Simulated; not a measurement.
The same ligand exchange along the group B, Ga, In.

Isolated molecules relaxed with PBE0-D4/def2-TZVP; ΔE leaves out vibrations. CCSD(T)/CBS adds triple-zeta CCSD(T) − MP2 to the extrapolated MP2 energy (def2 sets, frozen cores). This one scheme is used for every species. Functionals use def2-TZVPP. def2 core potentials past Kr. For Ga, In outer-core shells are correlated without core-valence functions, which leaves a few kJ/mol of doubt a bond. Scalar relativity is left out up to krypton. Each species was taken in one conformer, which may not be the lowest.

| reaction | CCSD(T)/CBS(def2) (kJ/mol) |
| --- | --- |
| `COB(S)O[SiH3]` + `OC[SiH2]Cl` → `[SiH3]OC[SiH2]Cl` + `COB(O)S` | ? |
| `C[O][Ga]([SH])[O][SiH3]` + `OC[SiH2]Cl` → `[SiH3]OC[SiH2]Cl` + `C[O][Ga]([OH])[SH]` | 12 |
| `C[O][In]([SH])[O][SiH3]` + `OC[SiH2]Cl` → `[SiH3]OC[SiH2]Cl` + `C[O][In]([OH])[SH]` | 18 |

(1) Fill in the missing values. (Estimate.)

Largest T1 diagnostic: 0.016, for `C[O][In]([OH])[SH]`.

Results:

(1) The calculation gave: `COB(S)O[SiH3]` + `OC[SiH2]Cl` → `[SiH3]OC[SiH2]Cl` + `COB(O)S`: -0.7 kJ/mol.

Wall times of runs on species here: PBE0-D4/def2-TZVP vibrational analysis (2 runs), 2.5 to 2.8 min each. They ran on 2 threads of AMD EPYC 7R13 or Arm Neoverse V1, plus one NVIDIA H100 GPU for one of the runs. Shared hosts and GPUs; development build.
